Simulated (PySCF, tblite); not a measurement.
What does the GFN2-xTB structure of InChI=1S/C9H9N/c1-10-7-6-8-4-2-3-5-9(8)10/h2-7H,1H3 look like in three dimensions?

```xyz
19
C9H9N angstrom
C      2.5350   -0.6332   -0.2176
N      1.3930    0.2188   -0.0562
C      1.4144    1.5772    0.0919
C      0.1493    2.0636    0.2203
C     -0.7288    0.9479    0.1471
C     -2.1137    0.7948    0.2111
C     -2.6425   -0.4709    0.1016
C     -1.8223   -1.5899   -0.0708
C     -0.4511   -1.4709   -0.1382
C      0.0908   -0.1955   -0.0273
H      2.5007   -1.1464   -1.1829
H      2.5675   -1.3864    0.5744
H      3.4433   -0.0343   -0.1698
H      2.3497    2.1054    0.0937
H     -0.1320    3.0897    0.3497
H     -2.7522    1.6560    0.3435
H     -3.7128   -0.6108    0.1471
H     -2.2761   -2.5669   -0.1527
H      0.1779   -2.3389   -0.2723
```

Any rigid rotation of these coordinates is as good. Atoms count from 1 in this order. The 5-membered ring N2–C3–C4–C5–C10 has internal angles of 106.4° to 110.5°; it is planar, 0.00 Å rms from its mean plane, widest ring torsion 0°. The 8 C–C bonds span 1.361 Å (C3–C4, aromatic) to 1.422 Å (C4–C5, aromatic), a spread of 0.061 Å. The 6-membered ring C5–C6–C7–C8–C9–C10 has internal angles of 117.6° to 121.6°; it is planar, 0.00 Å rms from its mean plane, widest ring torsion 0°. The 10 heavy atoms lie in one plane (0.000 Å rms).

Bonds between heavy atoms (Å): C1–N2 1.434, N2–C3 1.367, C3–C4 1.361, C4–C5 1.422, C5–C6 1.395, C6–C7 1.376, C7–C8 1.398, C8–C9 1.378, C9–C10 1.390, N2–C10 1.367, C5–C10 1.418.

Structure optimised with GFN2-xTB, isolated species.

Its GFN2-xTB frequencies are all real (lowest 92 cm⁻¹).

The numbers are calculated, not measured.

Time and hardware: one of the runs behind this, the PBE0/pcSseg-1 NMR shielding run (19 atoms in its input), needed 28 s of wall time on one thread (processor not recorded).
